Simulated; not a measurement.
Pulling on the N5–H6 bond in BH6N (SMILES B.N) (multiplicity 1 held, fragments rigid). Energies count from the point at 1.016 Å.
Geometry at that point (charge 0, multiplicity 1):
```xyz
8

B      0.241     0.716     0.541
H      1.061     0.267     1.307
H      0.690     1.543    -0.217
H     -0.785     1.060     1.079
N     -0.189    -0.561    -0.424
H     -0.582    -1.318     0.128
H      0.617    -0.925    -0.925
H     -0.883    -0.280    -1.110
```

Restricted levels (R-, RO-) in cc, def2 and unpolarised 6-31G sets keep to the state of the molecule at rest. Unrestricted levels (U-) break spin symmetry where that is lower. Active spaces are followed from a long bond inwards. Levels need not reach the same state.

Cores are frozen in the correlated methods.

Run with an electronic-structure code (Gaussian basis) for Hartree–Fock, density functionals and correlated methods.

Energies in kcal/mol.

| R (Å) | U-HF/cc-pVDZ | U-MP2/cc-pVDZ | R-SCS-MP2/cc-pVDZ | R-CCSDT(Q)/cc-pVDZ | FIC-MRCISD on CASSCF(2,2)/cc-pVDZ | FIC-MRCISD+Q on CASSCF(2,2)/cc-pVDZ |
|---|---|---|---|---|---|---|
| 0.813 | 33.1 | 36.5 | 36.7 | 36.9 | 36.5 | 36.8 |
| 0.914 | 5.9 | 7.6 | 7.7 | 7.8 | 7.6 | 7.7 |
| 1.016 | 0.0 | 0.0 | 0.0 | 0.0 | 0.0 | 0.0 |
| 1.118 | 5.5 | 3.8 | 3.7 | 3.5 | 3.7 | 3.6 |
| 1.219 | 17.0 | 13.6 | ___ | 12.9 | 13.2 | 13.1 |
| 1.372 | 38.8 | 32.8 | 32.4 | 31.2 | 31.6 | 31.5 |
| 1.524 | 61.7 | 57.2 | 52.3 | 49.9 | 50.5 | 50.4 |
| 1.778 | 82.4 | 96.9 | 81.9 | 76.4 | 77.1 | 77.0 |
| 2.032 | 89.5 | 110.4 | 104.5 | 94.3 | 95.2 | 95.1 |
| 2.337 | 92.3 | 115.8 | ___ | 106.0 | 107.2 | 107.1 |
| 2.743 | 93.2 | 117.8 | 132.9 | 111.7 | 113.5 | 113.3 |
| 3.251 | 93.4 | 118.3 | 130.6 | 113.4 | 115.5 | 115.3 |

Problem. What belongs in the gaps?

Solution. 
- 1.219, R-SCS-MP2/cc-pVDZ: 13.4
- 2.337, R-SCS-MP2/cc-pVDZ: 122.4

Doubts at one or more of the structures used: a spin-contaminated determinant (U-HF/cc-pVDZ, U-MP2/cc-pVDZ); a restricted determinant that unrestricted orbitals would lower (R-SCS-MP2/cc-pVDZ, R-CCSDT(Q)/cc-pVDZ); other coupled-cluster roots lie near (R-CCSDT(Q)/cc-pVDZ).

The program is a first-principles code.
